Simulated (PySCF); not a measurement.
## Removing the step error of a finite difference

System: H2CdSe (SMILES [SeH][CdH]), singlet, at a GFN2-xTB geometry (such geometries of metal compounds can be far from the true shape) (core potentials on Cd). Level: PBE/def2-SVP, polarisability (PySCF). Sums are taken with unrounded values, so a last digit can differ.

Second differences of the energy in a field along z gave a polarisability along z of 59.636 bohr³ at step 0.005 and 59.871 bohr³ at step 0.02 (atomic units).

### Question
Extrapolate to zero step.

### Answer
The leading error of a symmetric difference goes as h², so A(h) = A0 + c h². Then c = (59.871 - (59.636))/(0.02² - 0.005²) = 629 (atomic units) and A0 = 59.636 - c × 0.005² = 59.620 bohr³. The analytic value from the same program and level is 59.620 bohr³: the smaller step missed it by 0.015, the extrapolation by 0.000.
